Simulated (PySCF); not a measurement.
The second ionisation energy along group 16

Calculated with PySCF 2.14 from differences of total energies of unrestricted determinants, without spin-orbit coupling. Values in eV. The last column holds reference values (NIST; (s) semi-empirical, (t) theoretical, else measured). Unmarked ones compare directly (S terms, centres of terms, or small fine structure); those marked * lie between the lowest fine-structure levels and include a spin-orbit shift.

```csv
element,configurations,UHF,LDA,PBE,r2SCAN,MP2 (valence),SCS-MP2 (valence),reference
"O (aug-cc-pVQZ with one added diffuse shell each of s, p, d, f, g type, non-relativistic)",[He] 2s2 2p3 → [He] 2s2 2p2,34.575,35.587,35.276,35.479,35.251,34.983,35.121 *
"S (aug-cc-pV(Q+d)Z with one added diffuse shell each of s, p, d, f, g type, non-relativistic)",[Ne] 3s2 3p3 → [Ne] 3s2 3p2,22.724,23.410,23.319,23.517,23.388,23.197,23.338 *
"Se (aug-cc-pVQZ-PP with one added diffuse shell each of s, p, d, f, g type with ECP10MDF, ECP)",[Ar] 3d10 4s2 4p3 → [Ar] 3d10 4s2 4p2,20.839,21.393,21.237,21.548,21.388,21.234,21.196 ± 0.01 *
"Po (aug-cc-pVQZ-PP with one added diffuse shell each of s, p, d, f, g type with ECP60MDF, ECP)",[Xe] 4f14 5d10 6s2 6p3 → [Xe] 4f14 5d10 6s2 6p2,17.467,18.038,17.830,18.068,17.861,17.747,19.3 ± 1.7 (s) *
```

**Question.** Fill in the row of Te (aug-cc-pVQZ-PP with one added diffuse shell each of s, p, d, f, g type with ECP28MDF, ECP) ([Kr] 4d10 5s2 5p3 → [Kr] 4d10 5s2 5p2).

**Answer.** UHF 18.356; LDA 18.935; PBE 18.754; r2SCAN 19.013; MP2 (valence) 18.827; SCS-MP2 (valence) 18.698; reference 18.6 ± 0.4 * (eV).

For Po a determinant mixes LS terms or the coupling is close to jj, so these rows are model values.

"Valence" correlates the outer s and p shells and, in groups 3 to 12 and the f block, the outer d or f shell, open or full, or the next shell where the ion has no valence electron left; the wider scheme adds the next inner shell.
